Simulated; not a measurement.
`[SH][Zr]([Cl])([Cl])[Cl]` + `CC(C)I` → `[Cl][Zr]([Cl])([Cl])[I]` + `CC(C)S` at 500 K and 1 bar (formal exchange of groups at a Zr–S bond).

Isolated molecules relaxed with PBE0-D4/def2-TZVP; ΔE leaves out vibrations. CCSD(T)/CBS adds triple-zeta CCSD(T) − MP2 to the extrapolated MP2 energy (def2 sets, frozen cores). def2 core potentials past Kr. For I, Zr outer-core shells are correlated without core-valence functions, which leaves a few kJ/mol of doubt a bond. One conformer a species, not always the lowest.

```csv
species,CCSD(T)/CBS energy (Eh),H − E (kJ/mol),S (J/(mol·K))
`[SH][Zr]([Cl])([Cl])[Cl]`,-1824.98006,81.1,469.4
`CC(C)I`,-415.82387,284.5,376.0
`[Cl][Zr]([Cl])([Cl])[I]`,-1724.06608,55.8,452.8
`CC(C)S`,-516.75483,311.9,371.3
```

H − E and S are ideal-gas, rigid-rotor, harmonic terms from PBE0-D4/def2-TZVP, for one conformer and one mirror image of each species. 1 Eh = 2625.50 kJ/mol, R = 8.31446 J/(mol·K).

Task: By hand: ΔE, ΔH, ΔS and ΔG.

Result: ΔE = (-1724.06608) + (-516.75483) − (-1824.98006) − (-415.82387) = -0.01698 Eh = -44.6 kJ/mol. Δ(H − E) = 55.8 + 311.9 − 81.1 − 284.5 = 2.1, so ΔH = -42.5 kJ/mol. ΔS = 452.8 + 371.3 − 469.4 − 376.0 = -21.3 J/(mol·K). ΔG = -42.5 − 500 × (-21.3)/1000 = -31.9 kJ/mol.

Task: By hand: the equilibrium constant, and the temperature at which ΔG would vanish if ΔH and ΔS stayed fixed.

Result: log₁₀ K = −ΔG/(RT ln 10) = 3.3. ΔG = 0 at ΔH/ΔS = 1995 K.

ΔH outweighs TΔS. A doubt of 5 kJ/mol in ΔE shifts log₁₀ K by 0.5 here. Other conformers and mirror images would add mixing entropy, several J/(mol·K) or more a flexible species. These are equilibria of isolated gas molecules and say nothing of rates. Largest T1 diagnostic: 0.016 (customary marks: 0.02 for closed shells, 0.045 for open ones).

Wall times of runs on species here (5 to 12 atoms): PBE0-D4/def2-TZVP relaxation (4 runs), 10 to 19 s each; PBE0-D4/def2-TZVP vibrational analysis (4 runs), 56 s to 2 min each. They ran on 4 threads of various AMD EPYC, Arm Neoverse and Intel Xeon processors (where recorded). Some hosts were shared with other jobs. The program was a development build.
